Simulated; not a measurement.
Trial structure: S4Si, start arrangement: square pyramid, atoms in the order S-S-S-Si-S.

```xyz
5

S      1.4742     0.0000    -0.2961
S      0.0000     1.4742    -0.2961
S     -1.4742     0.0000    -0.2961
Si     0.0000    -1.4742    -0.2961
S      0.0000     0.0000     1.1842
```
Charge 0, spin multiplicity 1.

Does this structure survive relaxation with PBE0-D3(BJ)/def2-TZVP, restricted, and what comes out?

After 25 energy evaluations the energy has fallen by 198.0 kcal/mol and the atoms rearrange to a network that is planar, 5 bonds (1 S with 1 neighbour, 3 S with 2 neighbours, 1 Si with 3 neighbours). Against the start: No longer counted as bonds: S1–S5 (2.09 → 3.70 Å), S2–S5 (2.09 → 4.80 Å), S3–S5 (2.09 → 3.70 Å). The end point (C2v): minimum.

Final geometry:
```xyz
5

S      1.5283     0.5066    -0.4488
S      0.0000     1.5749    -1.3954
S     -1.5283     0.5066    -0.4488
Si     0.0000    -0.5720     0.5067
S      0.0000    -2.0162     1.7862
```

The multiplicity was held at 1; other spin states were not compared, and one may lie lower. Bonds are judged by distance (1.2 times the sum of covalent radii, 1.32 for bridging hydrogen, 1.5 where pieces are held stiffly; atoms across a flat four-ring of two O, N, S or halogen bridges, and doubly bridged s-block atoms, are not joined).
